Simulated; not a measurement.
Molecule: C$_{2}$H$_{5}$O$_{2}$Si (charge 0, doublet). It need not be the lowest isomer of its formula. 
Coordinates optimised at B3LYP-D3(BJ)/def2-TZVP:
SMILES: [CH2]C(=O)O[SiH3]
```xyz
10

C      2.2595     0.3091    -0.1472
C      0.9285    -0.1489     0.1501
O      0.6733    -1.1012     0.8671
O     -0.0494     0.5784    -0.4435
Si    -1.6640     0.1486    -0.1788
H      3.0923    -0.2200     0.2894
H      2.4224     1.1602    -0.7905
H     -1.9281    -1.2122    -0.6830
H     -2.0041     0.2648     1.2518
H     -2.4062     1.1480    -0.9708
```
Charge 0, spin multiplicity 2.

Dipole moments at this geometry, in debye (magnitudes).

| level | program | dipole (D) |
|---|---|---|
| revPBE/def2-TZVPD | unnamed code | 1.86 |
| r2SCAN/def2-TZVPD | unnamed code | 1.92 |
| B3LYP/def2-TZVPD | unnamed code | 1.94 |
| r2SCANh/def2-TZVPD | unnamed code | 1.94 |
| r2SCAN0/def2-TZVPD | unnamed code | 1.96 |
| HSE06/def2-TZVPD | unnamed code | 1.94 |
| LC-wPBE/def2-TZVPD | unnamed code | 1.97 |
| wB97M-V/def2-TZVPD | unnamed code | 1.99 |
| CCSD(T)/aug-cc-pV(D+d)Z | unnamed code | 1.85 |
